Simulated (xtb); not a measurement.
xtb input (GFN2-xTB):

```bash
xtb mol.xyz --gfn 2 --ohess tight --chrg 1 --uhf 1
```
mol.xyz:
```
2

Mg     0.02062681     0.00422059    -0.91430245
O     -0.01192916     0.02763721     0.91419970
```

Output:

```
           -------------------------------------------------
          |                Calculation Setup                |
           -------------------------------------------------

           -------------------------------------------------
          |                 G F N 2 - x T B                 |
           -------------------------------------------------

        Reference                      10.1021/acs.jctc.8b01176
      * Hamiltonian:
        H0-scaling (s, p, d)           1.850000    2.230000    2.230000
        zeta-weighting                 0.500000
      * Dispersion:
        s8                             2.700000
        a1                             0.520000
        a2                             5.000000
        s9                             5.000000
      * Repulsion:
        kExp                           1.500000    1.000000
        rExp                           1.000000
      * Coulomb:
        alpha                          2.000000
        third order                    shell-resolved
        anisotropic                    true
        a3                             3.000000
        a5                             4.000000
        cn-shift                       1.200000
        cn-exp                         4.000000
        max-rad                        5.000000

          ...................................................
          :                      SETUP                      :
          :.................................................:
          :  # basis functions                  14          :
          :  # atomic orbitals                  13          :
          :  # shells                            5          :
          :  # electrons                         7          :
          :  max. iterations                   250          :
          :  Hamiltonian                  GFN2-xTB          :
          :  restarted?                      false          :
          :  GBSA solvation                  false          :
          :  PC potential                    false          :
          :  electronic temp.          300.0000000     K    :
          :  accuracy                    1.0000000          :
          :  -> integral cutoff          0.2500000E+02      :
          :  -> integral neglect         0.1000000E-07      :
          :  -> SCF convergence          0.1000000E-05 Eh   :
          :  -> wf. convergence          0.1000000E-03 e    :
          :  Broyden damping             0.4000000          :
          :  net charge                          1          :
          :  unpaired electrons                  1          :
          ...................................................

 iter      E             dE          RMSdq      gap      omega  full diag
   1     -1.3086024 -0.130860E+01  0.268E+01    1.85       0.0  T
   2     -3.2483156 -0.193971E+01  0.167E+01   16.70       1.0  T
   3     -3.4763587 -0.228043E+00  0.139E+01    7.57       1.0  T
   4     -3.4861292 -0.977052E-02  0.140E+01    7.37       1.0  T
   5     -3.4613867  0.247425E-01  0.126E+01    8.12       1.0  T
   6     -3.6857823 -0.224396E+00  0.112E+01    4.38       1.0  T
[...]
largest (>0.10) Wiberg bond orders for each atom

 ---------------------------------------------------------------------------
     #   Z sym  total        # sym  WBO       # sym  WBO       # sym  WBO
 ---------------------------------------------------------------------------
     1  12 Mg   1.596 --     2 O    1.596
     2   8 O    1.596 --     1 Mg   1.596
 ---------------------------------------------------------------------------

Topologies differ in total number of bonds
Writing topology from bond orders to xtbtopo.mol

molecular dipole:
                 x           y           z       tot (Debye)
 q only:        0.027       0.017      -1.041
   full:        0.047       0.002      -2.162       5.497
molecular quadrupole (traceless):
                xx          xy          yy          xz          yz          zz
 q only:       -1.371       0.000      -1.372      -0.086       0.006       2.743
  q+dip:       -2.846      -0.000      -2.850      -0.179       0.012       5.696
   full:       -1.496       0.001      -1.499      -0.107      -0.040       2.995

           -------------------------------------------------
Molecule has the following symmetry elements: (Cinf) (sigma)
It seems to be the Cinfv point group
          |                Geometry Summary                 |
           -------------------------------------------------

      molecular mass/u    :       40.3044565
   center of mass at/Å    :        0.0075643       0.0136154      -0.1806768
  moments of inertia/u·Å² :       -0.6549131E-17   0.2966423E+02   0.2966423E+02
rotational constants/cm⁻¹ :       -0.2574026E+19   0.5682814E+00   0.5682814E+00

           -------------------------------------------------
          |               Frequency Printout                |
           -------------------------------------------------
 vibrational frequencies (cm⁻¹)
eigval :        0.00     0.00     0.00     0.00     0.00   596.56
 reduced masses (amu)
   1: 21.01   2: 21.01   3: 21.01   4: 19.30   5: 19.30   6: 19.30
 IR intensities (km·mol⁻¹)
   1: 24.19   2: 24.19   3: 24.19   4: 30.51   5: 30.51   6:  4.00
 Raman intensities (Ä⁴*amu⁻¹)
   1:  0.00   2:  0.00   3:  0.00   4:  0.00   5:  0.00   6:  0.00
 output can be read by thermo (or use thermo option).
 writing <g98.out> molden fake output.
 recommended (thermochemical) frequency scaling factor: 1.0
           -------------------------------------------------
          |             Thermodynamic Functions             |
           -------------------------------------------------

cin symmetry found (for desy threshold:  0.10E+00) used in thermo

          ...................................................
          :                      SETUP                      :
          :.................................................:
          :  # frequencies                           1      :
          :  # imaginary freq.                       0      :
          :  linear?                              true      :
          :  only rotor calc.                    false      :
          :  symmetry                              cin      :
          :  rotational number                       1      :
          :  scaling factor                  1.0000000      :
          :  rotor cutoff                   50.0000000 cm⁻¹ :
          :  imag. cutoff                  -20.0000000 cm⁻¹ :
          :.................................................:

    mode    ω/cm⁻¹     T·S(HO)/kcal·mol⁻¹    T·S(FR)/kcal·mol⁻¹   T·S(vib)
   ------------------------------------------------------------------------
   ------------------------------------------------------------------------

   temp. (K)  partition function   enthalpy   heat capacity  entropy
                                   cal/mol     cal/K/mol   cal/K/mol   J/K/mol
 298.15  VIB   1.06                  101.573      1.039      0.456
         ROT   365.                  592.502      1.987     13.710
         INT   386.                  694.074      3.026     14.166
         TR   0.248E+27             1481.254      4.968     36.993
         TOT                        2175.3284     7.9945    51.1582   214.0459

       T/K    H(0)-H(T)+PV         H(T)/Eh          T*S/Eh         G(T)/Eh
   ------------------------------------------------------------------------
    298.15    0.346661E-02    0.482566E-02    0.243069E-01   -0.194812E-01
   ------------------------------------------------------------------------

         :::::::::::::::::::::::::::::::::::::::::::::::::::::
         ::                  THERMODYNAMIC                  ::
         :::::::::::::::::::::::::::::::::::::::::::::::::::::
         :: total free energy          -3.940425476611 Eh   ::
         ::.................................................::
         :: total energy               -3.920944226837 Eh   ::
         :: zero point energy           0.001359054184 Eh   ::
         :: G(RRHO) w/o ZPVE           -0.020840303958 Eh   ::
         :: G(RRHO) contrib.           -0.019481249775 Eh   ::
         :::::::::::::::::::::::::::::::::::::::::::::::::::::

optimized geometry written to: xtbopt.xyz

           -------------------------------------------------
          | TOTAL ENERGY               -3.920944226837 Eh   |
          | TOTAL ENTHALPY             -3.916118566206 Eh   |
Note: The following floating-point exceptions are signalling: IEEE_UNDERFLOW_FLAG IEEE_DENORMAL
normal termination of xtb
          | TOTAL FREE ENERGY          -3.940425476611 Eh   |
          | GRADIENT NORM               0.000003511258 Eh/α |
          | HOMO-LUMO GAP               2.372984593018 eV   |
           -------------------------------------------------

------------------------------------------------------------------------
------------------------------------------------------------------------
 total:
 SCF:
 ANC optimizer:
 analytical hessian:
```
